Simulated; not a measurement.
A series at In: from `C[CH](C)[In]([CH](C)C)[CH](C)C`, ligands are replaced one by one, each step taking up H₂ and setting free `CCC`; n counts the steps. PBE0-D4/def2-TZVP geometries. Each molecule was computed in one conformer, which needn't be the lowest.

CBS adds triple-zeta CCSD(T) − MP2 to the MP2 limit, frozen cores; atoms without spin–orbit coupling. Elements past krypton have def2 core potentials. Outer-core shells of In are correlated without core-valence functions. Spin–orbit coupling is left out.

| n | molecule | atomization energy, CCSD(T)/CBS (kJ/mol) |
| --- | --- | --- |
| 0 | `C[CH](C)[In]([CH](C)C)[CH](C)C` | ? |
| 1 | `C[CH](C)[InH][CH](C)C` | 8141.3 |
| 2 | `C[CH](C)[InH2]` | 4438.4 |
| 3 | `[InH3]` | 736.1 |

By hand: fit a straight line y = ȳ + b (n − n̄) to the 3 given rows and predict n = 0.

n̄ = 2.000, ȳ = 4438.60; Σ(n − n̄)(y − ȳ) = -7405.20, Σ(n − n̄)² = 2.000, so b = -3702.60 kJ/mol a step. Prediction: 4438.60 + (-3702.60) × (-2.000) = 11843.8 kJ/mol.

By hand: compare with the computed value, 11842.2 kJ/mol, and give the steps along the whole series.

The line misses by -1.6 kJ/mol (computed minus predicted). Steps: -3700.9, -3702.9, -3702.3 kJ/mol.

The steps differ by at most 2.0 kJ/mol, 0.1 % of a mean step, so the ligands' effects nearly add and a line is close. The miss is 0.0 % of the series' range. The energies themselves are unsure by some kJ/mol a bond, though much of that is common to the series.

Wall times of runs on species here (4 to 31 atoms): PBE0-D4/def2-TZVP relaxation (4 runs), 6.5 to 79 s each on 2 to 11 threads, plus one NVIDIA H100 GPU for 2 of the runs; PBE0-D4/def2-TZVP vibrational analysis (2 runs), 30 s to 10 min each on 2 threads. The processor was AMD EPYC 7R13 (where recorded). Some hosts and some GPUs were shared, and the program was a development build.
